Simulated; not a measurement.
Stepwise reaction of `C[Si](N)(N)N` with hydrogen, as a gas-phase model of exchange steps in deposition or etching. ΔE in kJ/mol; ΔG adds harmonic PBE0-D4 terms to CCSD(T)/CBS, at 1 bar.

Calculated with an electronic-structure code (gas phase, PBE0-D4/def2-TZVP geometries, no zero-point term in ΔE). CCSD(T)/CBS adds triple-zeta CCSD(T) − MP2 to the extrapolated MP2 energy (def2 sets, frozen cores). This one scheme is used for every species. DFT in def2-TZVPP. B3LYP here is the variant with VWN-RPA as its local correlation; programs differ in this. Each species was taken in one conformer, which may not be the lowest.

| step | reaction | PBE-D4 | B3LYP-D4 | ωB97M-V | CCSD(T)/CBS | ΔG(400 K) |
| --- | --- | --- | --- | --- | --- | --- |
| 1 | `C[Si](N)(N)N` + H₂ → `C[SiH](N)N` + NH₃ | 45.3 | 48.4 | 49.9 | 49.1 | 48.7 |
| 2 | `C[SiH](N)N` + H₂ → `C[SiH2]N` + NH₃ | 42.6 | 45.6 | 46.7 | 46.5 | 46.2 |
| 3 | `C[SiH2]N` + H₂ → `C[SiH3]` + NH₃ | 21.7 | 24.7 | 25.9 | 25.7 | 33.9 |

Task: By hand: ΔE of the 3 steps together at CCSD(T)/CBS.

Result: (49.1) + (46.5) + (25.7) = 121.3 kJ/mol, or 40.4 kJ/mol a step.

In ΔE each step is lower than the one before. All are uphill at CCSD(T)/CBS. ΔG lies between 33.9 and 48.7 kJ/mol a step. PBE-D4 differs from CCSD(T)/CBS by -4.0 to -3.8 kJ/mol a step. Isolated molecules leave out the surface, adducts and barriers. Largest T1 diagnostic: 0.010.

Wall-clock times of runs on species here (2 to 14 atoms): PBE0-D4/def2-TZVPP single point (6 runs), 0.05 to 2.9 s each; PBE0-D4/def2-TZVP vibrational analysis (6 runs), 0.15 s to 2.9 min each. They ran on 2 to 4 threads of various AMD EPYC, Arm Neoverse and Intel Xeon processors (where recorded). Some hosts were shared, so the times are rough. The program was a development build.
